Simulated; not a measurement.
Reactions of C₂H₈N₂Si (`C=N[SiH2]NC`).

Isolated molecules relaxed with PBE0-D4/def2-TZVP; ΔE leaves out vibrations. CCSD(T)/CBS adds triple-zeta CCSD(T) − MP2 to the extrapolated MP2 energy (def2 sets, frozen cores). This one scheme is used for every species. Functionals use def2-TZVPP. Elements past krypton have def2 core potentials. For Br, Te outer-core shells are correlated without core-valence functions, which leaves a few kJ/mol of doubt a bond. Scalar relativity is left out up to krypton. Each species was taken in one conformer, which may not be the lowest.

```tsv
reaction	PBE-D4 (kJ/mol)	ωB97X-V (kJ/mol)	MP2/CBS(def2) (kJ/mol)	r2SCAN-D4 (kJ/mol)
`C=N[SiH2]NC` + `COC(=O)O` → `COC(=O)OC` + `C=N[SiH2]N`	7	3	6	3
`C=N[SiH2]NC` + H₂ → `CN[SiH3]` + `C=N`	31	28	41	35
`C=N[SiH2]NC` + H–F → `CN[SiH2]F` + `C=N`	-102	-112	-103	-111
`C=N[SiH2]NC` + HBr → `C=N[SiH2]Br` + CH₃NH₂	-38	-36	-41	-38
`C=N[SiH2]NC` + `O[SiH](Cl)Cl` → `CO[SiH](Cl)Cl` + `C=N[SiH2]N`	13	9	14	10
`C=N[SiH2]NC` + H₂Te → `C=N[SiH2][TeH]` + CH₃NH₂	-22	-7	-19	-14
`C=N[SiH2]NC` + CH₃OH → `CN[SiH2]OC` + `C=N`	-57	-63	-60	-61
`C=N[SiH2]NC` + CH₃NH₂ → `CN[SiH2]NC` + `C=N`	-14	-16	-14	-15
`C=N[SiH2]NC` + H–F → `C=N[SiH2]F` + CH₃NH₂	-83	-90	-81	-92
```

**Question.** Give the CCSD(T)/CBS values in the same order. (Estimate.)

**Answer.** The calculation gave: 4, 31, -108, -38, 12, -13, -62, -16, -84 kJ/mol.

Largest T1 diagnostic: 0.014, for `COC(=O)O`.

Wall-clock times of runs on species here (2 to 15 atoms): PBE-D4/def2-TZVPP single point (20 runs), 0.1 to 4.6 s each on 2 to 4 threads, plus one NVIDIA H100 GPU for one of the runs; PBE0-D4/def2-TZVP vibrational analysis (15 runs), 0.15 s to 3.2 min each on 2 to 4 threads. They ran on various AMD EPYC, Arm Neoverse and Intel Xeon processors (where recorded). Some hosts and some GPUs were shared with other jobs. The program was a development build.
